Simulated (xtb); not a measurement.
xtb input:

```bash
xtb mol.xyz --gfn 2 --ohess tight --chrg 0 --uhf 1
```
mol.xyz:
```
13

C      2.12706122     0.17053551     0.14218634
C      0.65059845    -0.02290642     0.06991839
C     -0.03899036    -1.20307491    -0.08195491
C     -1.41474337    -0.85695266    -0.19031447
C     -1.69434949     0.38058485    -0.05591760
C     -0.39658192     1.09673290     0.06620202
H      2.40970459     0.66139727     1.06749250
H      2.66954014    -0.78938551     0.10397851
H      2.47299815     0.79526262    -0.64653000
H      0.38538515    -2.19872111    -0.10647369
H     -2.62438636     0.92189373    -0.07387202
H     -0.31769304     1.67373692     0.96971444
H     -0.19144538     1.81984323    -0.80563805
```

Q: Predict the final energy.

A: -16.26973 Eh (GFN2-xTB).
